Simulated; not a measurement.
A set of 12 reactions (ligand exchange), with CCSD(T)/CBS values in kJ/mol:

```json
{"reaction": "`CN[SiH]([SiH3])Cl` + `CNC` → `CN(C)[SiH]([SiH3])Cl` + CH₃NH₂", "ΔE": "-1.8"}
{"reaction": "`[CH3][Al]([OH])[CH2]F` + `O=C/C=C\\O` → `[CH3][Al-]1([OH])[O]C=CC=[O+]1` + `CF`", "ΔE": "-279.3"}
{"reaction": "`F[Si](F)(Cl)[NH][GeH2][Cl]` + `[SH][GeH2][Cl]` → `F[Si](F)(Cl)[S][GeH2][Cl]` + `[NH2][GeH2][Cl]`", "ΔE": "18.9"}
{"reaction": "`C[CH2][In]([F])[F]` + H₂S → `[F][In]([F])[SH]` + `CC`", "ΔE": "-89.9"}
{"reaction": "`[SiH3]BOC[SiH3]` + `C[Si](O)(O)Br` → `C[Si](O)(Br)O[SiH3]` + `BOC[SiH3]`", "ΔE": "-130.9"}
{"reaction": "`[SiH3][O][Cd][Br]` + `[OH][Al]([OH])[F]` → `[OH][Al]([F])[O][SiH3]` + `[OH][Cd][Br]`", "ΔE": "-1.7"}
{"reaction": "`C[O][AlH][CH2]F` + `O[SiH3]` → `F[CH2][AlH][O][SiH3]` + CH₃OH", "ΔE": "-26.0"}
{"reaction": "`BCN=C=C` + `CNCN` → `BN(C)CN` + `C=C=NC`", "ΔE": "-156.4"}
{"reaction": "`CC(C)B(F)F` + `C[SeH]` → `C[Se]B(F)F` + `CCC`", "ΔE": "-55.0"}
{"reaction": "`BC(F)OC#C` + `C=CNC` → `BN(C)C=C` + `C#COCF`", "ΔE": "-176.1"}
{"reaction": "`C[CH2][GaH][CH3]` + `N=C[SiH3]` → `[CH3][GaH]/[N]=C\\[SiH3]` + `CC`", "ΔE": "-55.2"}
{"reaction": "`N[SiH2][Si](N)(F)F` + `N[SiH](S)Cl` → `N[SiH2]S[SiH](N)Cl` + `N[SiH](F)F`", "ΔE": "-96.0"}
```

Program: an electronic-structure code. Geometries: PBE0-D4/def2-TZVP. ΔE: electronic, gas phase. CCSD(T)/CBS is the MP2 limit (def2-TZVPP, def2-QZVPP) plus CCSD(T) − MP2 in def2-TZVPP, frozen cores. This one scheme is used for every species. Double bonds are as drawn, so ΔE can hold a change between cis and trans. Functionals use def2-TZVPP. B3LYP here is the variant with VWN-RPA as its local correlation; programs differ in this. def2 core potentials past Kr. For Br, Cd, Ga, Ge, In, Se outer-core shells are correlated without core-valence functions, which leaves a few kJ/mol of doubt a bond. Scalar relativity is left out up to krypton. Each species was taken in one conformer, which may not be the lowest.

**Question.** Give the mean, mean absolute and largest difference (level minus CCSD(T)/CBS, kJ/mol) for: r2SCAN-D4, B3LYP-D4, ωB97M-V, r2SCAN, PBE0, B3LYP, HF/def2-TZVPP, CCSD(T)/def2-TZVPP, HF/def2-QZVPP, MP2/def2-QZVPP, SCS-MP2/def2-QZVPP, HF/CBS(def2), MP2/CBS(def2), CCSD/CBS(def2). (An estimate is asked.)

**Answer.** The calculation gave: 
```
             level  mean  mean absolute  largest
         r2SCAN-D4  -0.7            4.0    -10.2
          B3LYP-D4  -0.5            2.9    -10.5
           ωB97M-V   1.3            2.3      4.8
            r2SCAN  -0.1            4.6     -9.9
              PBE0   3.9            6.8     19.9
             B3LYP   2.8            5.7     16.0
     HF/def2-TZVPP  -2.5           13.1    -33.9
CCSD(T)/def2-TZVPP   0.2            1.5      4.1
     HF/def2-QZVPP  -3.0           13.7    -36.0
    MP2/def2-QZVPP  -3.4            3.8    -12.5
SCS-MP2/def2-QZVPP  -2.4            2.8    -13.3
      HF/CBS(def2)  -3.1           13.8    -36.3
     MP2/CBS(def2)  -3.3            3.6    -12.6
    CCSD/CBS(def2)   0.5            2.4     -4.6
```

The largest T1 diagnostic in the set is 0.018, for `O=C/C=C\O` (customary mark 0.02).

CCSD(T)/CBS is a level of theory with its own doubt, and the functionals carry their triple-zeta basis error, so these figures describe this set and don't rank the functionals.

Wall-clock times of runs on species here (3 to 16 atoms): PBE0-D4/def2-TZVPP single point (47 runs), 0.25 to 14 s each on 2 to 8 threads, plus one NVIDIA H100 GPU for 7 of the runs; B3LYP-D4/def2-TZVPP single point (47 runs), 0.25 to 23 s each on 2 to 8 threads, plus one NVIDIA H100 GPU for 7 of the runs; wB97M-V/def2-TZVPP single point (47 runs), 0.7 to 26 s each on 2 to 8 threads, plus one NVIDIA H100 GPU for 7 of the runs; CCSD(T)/def2-QZVPP single point (5 runs), 6 s to 4.8 min each on 2 threads, plus one NVIDIA H100 GPU for one of the runs; PBE0-D4/def2-TZVP relaxation (47 runs), 0.6 s to 2.1 min each on 2 to 8 threads, plus one NVIDIA H100 GPU for 8 of the runs; PBE0-D4/def2-TZVP vibrational analysis (35 runs), 2.9 s to 9.1 min each on 2 to 8 threads, plus one NVIDIA H100 GPU for 2 of the runs. They ran on various AMD EPYC, Arm Neoverse and Intel Xeon processors (where recorded). Some hosts and some GPUs were shared with other jobs. The program was a development build.
